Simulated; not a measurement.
Minus the highest occupied eigenvalue as an estimate of the ionisation energy, Bk60+ to Bk79+. The LB94 potential has the -1/r tail that LDA and GGA lack but no energy functional. All-electron calculation, Dirac Kohn-Sham, LB94 model potential, spin-unpolarised, spherical densities, finite nucleus; open shells fill j = l - 1/2 first; Fermi nuclear charge, rms radius 5.82 fm (estimated from 0.836 A^(1/3) + 0.57 fm). Program: a radial shooting solver on a logarithmic mesh with Libxc functionals.

\begin{tabular}{lrrrrrr}
species & configuration & HOMO & -e(HOMO) (eV) & <r> (bohr) & IE, NIST (eV) & kind \\ \hline
Bk60+ & [Kr] 4d1 & 4d3/2 & 3881.2 & 0.277 & 3877 & theory \\
Bk61+ & [Kr] & 4p3/2 & 4210.1 & 0.290 & 4202 & theory \\
Bk62+ & [Ar] 3d10 4s2 4p5 & 4p3/2 & 4291.8 & 0.288 & 4281 & theory \\
Bk63+ & [Ar] 3d10 4s2 4p4 & 4p3/2 & 4374.1 & 0.287 & 4365 & theory \\
Bk64+ & [Ar] 3d10 4s2 4p3 & 4p3/2 & 4457.1 & 0.286 & 4445 & theory \\
Bk65+ & [Ar] 3d10 4s2 4p2 & 4p1/2 & 4972.2 & 0.259 & 4940 & theory \\
Bk66+ & [Ar] 3d10 4s2 4p1 & 4p1/2 & 5064.2 & 0.257 & 5040 & theory \\
Bk67+ & [Ar] 3d10 4s2 & 4s1/2 & 5311.7 & 0.262 & 5270 & theory \\
Bk68+ & [Ar] 3d10 4s1 & 4s1/2 & 5403.4 & 0.261 & 5360 & theory \\
Bk69+ & [Ar] 3d10 & 3d5/2 & 8469.6 & 0.127 & 8500 & theory \\
Bk70+ & [Ar] 3d9 & 3d5/2 & 8652.5 & 0.126 & 8670 & theory \\
Bk71+ & [Ar] 3d8 & 3d5/2 & 8837.0 & 0.126 & 8850 & theory \\
Bk72+ & [Ar] 3d7 & 3d5/2 & 9022.9 & 0.125 & 9050 & theory \\
Bk73+ & [Ar] 3d6 & 3d5/2 & 9210.3 & 0.124 & 9240 & theory \\
Bk74+ & [Ar] 3d5 & 3d5/2 & 9399.1 & 0.124 & 9420 & theory \\
Bk75+ & [Ar] 3d4 & 3d3/2 & 9859.6 & 0.118 & 9880 & theory \\
Bk76+ & [Ar] 3d3 & 3d3/2 & 10058.8 & 0.117 & 10070 & theory \\
Bk77+ & [Ar] 3d2 & 3d3/2 & 10259.6 & 0.117 & 10280 & theory \\
Bk78+ & [Ar] 3d1 & 3d3/2 & 10461.7 & 0.116 & 10480 & theory \\
Bk79+ & [Ar] & 3p3/2 & 11029.2 & 0.136 & 11020 & theory \\
\end{tabular}

Reference values: NIST Atomic Spectra Database (exp. = measured, semi-emp. = semi-empirical, theory = theoretical value adopted there). Spin polarisation and multiplet splitting are left out.

Beside tabulated values, note that spin-unpolarised runs miss the spin-polarisation part of the exchange energy of open shells.

Run times: 20 timed runs behind this needed 0.07 to 0.13 s of wall time each (median 0.095 s), on one thread (processor not recorded).
